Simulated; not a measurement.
Consider the substitution at a C–C bond: `B[CH]([GeH3])C=N` + `NBO` → `N=COBN` + `B[CH2][GeH3]`.

Gas-phase electronic energies from the program, PBE0-D4/def2-TZVP geometries. CCSD(T)/CBS adds triple-zeta CCSD(T) − MP2 to the extrapolated MP2 energy (def2 sets, frozen cores). This one scheme is used for every species. DFT in def2-TZVPP. B3LYP here is the variant with VWN-RPA as its local correlation; programs differ in this. For Ge outer-core shells are correlated without core-valence functions, which leaves a few kJ/mol of doubt a bond. Scalar relativity is left out up to krypton. Each species was taken in one conformer, which may not be the lowest.

Question: Is it downhill or uphill in electronic energy at CCSD(T)/CBS, and by how much? (Estimate.)

Answer: Computed: Uphill: ΔE = +3.6 kJ/mol.

Question: What do these levels give: PBE0-D4, B3LYP-D4, B2PLYP, B3LYP, HF/def2-TZVPP, MP2/def2-TZVPP, SCS-MP2/def2-TZVPP, CCSD/def2-TZVPP, MP2/def2-QZVPP, HF/CBS(def2), MP2/CBS(def2), CCSD/CBS(def2)? (Best estimate.)

Answer: The calculation gave: PBE0-D4 -1.5, B3LYP-D4 -7.1, B2PLYP -5.4, B3LYP -10.1, HF/def2-TZVPP -18.3, MP2/def2-TZVPP 6.2, SCS-MP2/def2-TZVPP 2.2, CCSD/def2-TZVPP -0.2, MP2/def2-QZVPP 7.5, HF/CBS(def2) -18.2, MP2/CBS(def2) 8.4, CCSD/CBS(def2) 2.1 kJ/mol.

Largest T1 diagnostic among the species: 0.014.

In def2-TZVPP, CCSD(T) changes the Hartree–Fock value by +19.7 kJ/mol (the triples alone add +1.6 kJ/mol) and MP2 changes it by +24.5 kJ/mol.

Wall times of runs on species here (7 to 13 atoms): PBE0-D4/def2-TZVPP single point (4 runs), 1.8 to 6.5 s each on 2 threads, plus one NVIDIA H100 GPU for one of the runs; PBE0-D4/def2-TZVP vibrational analysis (3 runs), 62 s to 3 min each on 2 threads. They ran on various AMD EPYC and Arm Neoverse processors (where recorded). Some hosts and some GPUs were shared with other jobs. The program was a development build.
